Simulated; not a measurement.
Reactions of CH4AlFO2 (`C[O][Al]([OH])[F]`).

Isolated molecules relaxed with PBE0-D4/def2-TZVP; ΔE leaves out vibrations. CCSD(T)/CBS is the MP2 limit (def2-TZVPP, def2-QZVPP) plus CCSD(T) − MP2 in def2-TZVPP, frozen cores. This one scheme is used for every species. Functionals use def2-TZVPP. Each species was taken in one conformer, which may not be the lowest.

```csv
reaction,CCSD(T)/CBS(def2) (eV)
`C[O][Al]([OH])[F]` + `CCF` → `[OH][Al]([F])[CH2]CF` + CH₃OH,1.32
`C[O][Al]([OH])[F]` + `CC(C)CO` → `CC(C)C(C)O` + `[OH][Al]([OH])[F]`,?
`C[O][Al]([OH])[F]` + `C[SiH3]` → `[OH][Al]([F])[CH2][SiH3]` + CH₃OH,1.14
`C[O][Al]([OH])[F]` + `C[SiH](N)S` → `CN[SiH](C)S` + `[OH][Al]([OH])[F]`,-0.21
`C[O][Al]([OH])[F]` + H–F → `[OH][Al]([F])[F]` + CH₃OH,-0.49
```

Task: Fill in the missing values. (An estimate is asked.)

Result: Computed: `C[O][Al]([OH])[F]` + `CC(C)CO` → `CC(C)C(C)O` + `[OH][Al]([OH])[F]`: -0.78 eV.

Largest T1 diagnostic: 0.013, for `[OH][Al]([F])[F]`.

Wall times of runs on species here: PBE0-D4/def2-TZVP vibrational analysis (9 runs), 1.2 s to 6.2 min each. They ran on 2 to 4 threads of various AMD EPYC and Arm Neoverse processors (where recorded). Some shared hosts; development build.
